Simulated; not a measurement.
Reactions of AlClH2OS, SMILES `[OH][Al]([SH])[Cl]`.

Computed with an electronic-structure code on PBE0-D4/def2-TZVP structures; ΔE is electronic, products minus reactants. CCSD(T)/CBS is the MP2 limit (def2-TZVPP, def2-QZVPP) plus CCSD(T) − MP2 in def2-TZVPP, frozen cores. This one scheme is used for every species, atoms too. Functionals use def2-TZVPP. No spin–orbit coupling; open shells (•) take unrestricted orbitals. Spin–orbit coupling would lower the free atoms: a little for Al, Cl, O, S. For Br outer-core shells are correlated without core-valence functions, so the limit isn't a true one: a few kJ/mol of doubt a bond, and 10 to 20 or more in all where bonds break to atoms. Scalar relativity is left out up to krypton. Each species was taken in one conformer, which may not be the lowest.

| reaction | CCSD(T)/CBS(def2) (eV) |
| --- | --- |
| `[OH][Al]([SH])[Cl]` + `[F][Al]1[CH2][SiH2]1` → `[OH][Al]([F])[SH]` + `[Cl][Al]1[CH2][SiH2]1` | -0.02 |
| `[OH][Al]([SH])[Cl]` → Al• + Cl• + 2 H• + O• + S• | 21.61 |
| `[OH][Al]([SH])[Cl]` + `CC(C)S` → `[OH][Al]([SH])[SH]` + `CC(C)Cl` | ? |
| `[OH][Al]([SH])[Cl]` + H–F → `[OH][Al]([F])[Cl]` + H₂S | ? |
| `[OH][Al]([SH])[Cl]` + HCl → `[OH][Al]([Cl])[Cl]` + H₂S | -0.46 |
| `[OH][Al]([SH])[Cl]` + `O[SiH3]` → `[SiH3][O][Al]([SH])[Cl]` + H₂O | -0.27 |
| `[OH][Al]([SH])[Cl]` + `CN[SiH](C)S` → `[CH3][Al]([OH])[SH]` + `CN[SiH](S)Cl` | 0.49 |
| `[OH][Al]([SH])[Cl]` + CH₃OH → `C[O][Al]([OH])[SH]` + HCl | ? |
| `[OH][Al]([SH])[Cl]` + HBr → `[SH][Al]([Cl])[Br]` + H₂O | -0.28 |
| `[OH][Al]([SH])[Cl]` + HCl → `[SH][Al]([Cl])[Cl]` + H₂O | -0.26 |

Fill in the missing values. (Estimate.)

The program gave: `[OH][Al]([SH])[Cl]` + `CC(C)S` → `[OH][Al]([SH])[SH]` + `CC(C)Cl`: +0.57 eV; `[OH][Al]([SH])[Cl]` + H–F → `[OH][Al]([F])[Cl]` + H₂S: -0.66 eV; `[OH][Al]([SH])[Cl]` + CH₃OH → `C[O][Al]([OH])[SH]` + HCl: +0.37 eV.

Largest T1 diagnostic: 0.018, for Al•.

Wall times of runs on species here (2 to 14 atoms): PBE0-D4/def2-TZVPP single point (23 runs), 0.15 to 8.6 s each; PBE0-D4/def2-TZVP relaxation (23 runs), 0.6 s to 2.1 min each; MP2/def2-QZVPP single point (16 runs), 4.3 to 37 s each; PBE0-D4/def2-TZVP vibrational analysis (22 runs), 0.8 s to 4.4 min each. They ran on 2 to 4 threads of various AMD EPYC, Arm Neoverse and Intel Xeon processors (where recorded). Some hosts were shared, so the times are rough. The program was a development build.
